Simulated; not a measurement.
trans-FeMe2(PF3)4 (C2H6F12FeP4). Charge 0, multiplicity 1. Geometry PBE-D4/def2-SVP; atoms count from 1.

```
atom   x (Å)   y (Å)   z (Å)
  C1  -0.367  -0.931   1.879
  C2   0.393   0.929  -1.874
  F3   1.741  -2.697   0.040
  F4   2.865  -0.880  -1.087
  F5   1.053  -2.050  -2.185
  F6  -0.624   3.122   0.171
  F7  -2.213   1.830   1.448
  F8  -2.370   1.885  -0.962
  F9   2.634   0.052   1.796
 F10   1.028   1.740   2.450
 F11   2.402   2.070   0.488
 F12  -2.216  -1.167  -2.018
 F13  -2.976  -1.082   0.274
 F14  -1.438  -2.813  -0.433
Fe15  -0.001   0.000   0.000
 P16   1.364  -1.362  -0.769
 P17  -1.258   1.644   0.170
 P18   1.466   0.936   1.132
 P19  -1.597  -1.216  -0.537
 H20   0.526  -0.969   2.532
 H21  -0.668  -1.991   1.768
 H22  -1.165  -0.394   2.424
 H23  -0.349   0.604  -2.628
 H24   1.404   0.704  -2.268
 H25   0.366   2.035  -1.811
```

Single mean-field runs in def2-TZVP are fitted with def2-universal-jkfit. Another isomer (singlet) lies 0.24 eV lower at PBE0-D4/def2-TZVP; other spin states weren't run for this one.

Estimate the Mulliken populations from the PBE0/def2-TZVP orbitals of the program.


```csv
atom,charge (e),d electrons
C1,-0.49,–
C2,-0.48,–
F3,-0.23,–
F4,-0.23,–
F5,-0.22,–
F6,-0.23,–
F7,-0.23,–
F8,-0.22,–
F9,-0.23,–
F10,-0.22,–
F11,-0.23,–
F12,-0.23,–
F13,-0.22,–
F14,-0.23,–
Fe15,-0.84,7.36
P16,0.90,–
P17,0.89,–
P18,0.90,–
P19,0.90,–
H20,0.15,–
H21,0.15,–
H22,0.16,–
H23,0.16,–
H24,0.15,–
H25,0.15,–
```
Mulliken values depend strongly on the basis.

And the Mayer bond orders between heavy atoms (over 0.3)?

C1–Fe15 0.76 (2.13 Å); C2–Fe15 0.76 (2.13 Å); Fe15–P16 1.03 (2.08 Å); Fe15–P17 1.03 (2.08 Å); Fe15–P18 1.03 (2.08 Å); Fe15–P19 1.03 (2.08 Å); F3–P16 1.12 (1.61 Å); F4–P16 1.09 (1.61 Å); F5–P16 1.10 (1.61 Å); F6–P17 1.09 (1.61 Å); F7–P17 1.11 (1.61 Å); F8–P17 1.11 (1.61 Å); F9–P18 1.09 (1.61 Å); F10–P18 1.10 (1.61 Å); F11–P18 1.12 (1.61 Å); F12–P19 1.11 (1.61 Å); F13–P19 1.11 (1.61 Å); F14–P19 1.09 (1.61 Å).
